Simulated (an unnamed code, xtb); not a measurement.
Molecule: MgO, net charge 0, singlet state. SMILES: [O]=[Mg]

Atoms: Mg1, O2. Bonds: Mg1-O2.

Optimised bond lengths (Å) and angles (degrees) at several levels: GFN-FF with xtb; GFN2-xTB with xtb; B3LYP-D3(BJ)/def2-TZVP with the unnamed code; PBE0/def2-TZVP with the unnamed code; MP2/def2-TZVP with the unnamed code.

| coordinate | GFN-FF | GFN2-xTB | B3LYP-D3(BJ)/def2-TZVP | PBE0/def2-TZVP | MP2/def2-TZVP |
|---|---|---|---|---|---|
| Mg1-O2 | 1.777 | … | 1.739 | 1.733 | 1.744 |

**Question.** What belongs in the gaps?

**Answer.** 
- Mg1-O2, GFN2-xTB: 1.643
